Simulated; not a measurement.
Isolated molecules relaxed with PBE0-D4/def2-TZVP; ΔE leaves out vibrations. CCSD(T)/CBS adds triple-zeta CCSD(T) − MP2 to the extrapolated MP2 energy (def2 sets, frozen cores). This one scheme is used for every species. One conformer a species, not always the lowest.

Consider the silylene formation by 1,1-elimination: `CB[SiH2]C` → `BC` + `C[SiH]`.

```json
{"species": "`CB[SiH2]C`", "CCSD(T)/CBS(def2) energy (Eh)": "-395.38094"}
{"species": "`BC`", "CCSD(T)/CBS(def2) energy (Eh)": "-65.83255"}
{"species": "`C[SiH]`", "CCSD(T)/CBS(def2) energy (Eh)": "-329.46712"}
```

(1) Work out ΔE.

Largest T1 diagnostic among the species: 0.012.

Results:

(1) ΔE = (-65.83255) + (-329.46712) − (-395.38094) = 0.08127 Eh = +213.4 kJ/mol.

In def2-TZVPP, CCSD(T) changes the Hartree–Fock value by +19.5 kJ/mol (the triples alone add +4.1 kJ/mol) and MP2 changes it by +31.3 kJ/mol. The D4 term adds +13.1 kJ/mol with B3LYP and +7.5 kJ/mol with PBE0; it sums over pairs of atoms, weighted by their polarisabilities, and B3LYP, whose exchange is more repulsive, gets the larger term.

B3LYP here is the variant with VWN-RPA as its local correlation; programs differ in this.

Wall times of runs on species here (6 to 13 atoms): PBE0-D4/def2-TZVPP single point (3 runs), 0.9 to 2 s each on 2 to 4 threads; PBE0-D4/def2-TZVP vibrational analysis (2 runs), 24 to 38 s each on 2 threads. The processor was Arm Neoverse V2 (where recorded). Some hosts were shared, and the program was a development build.
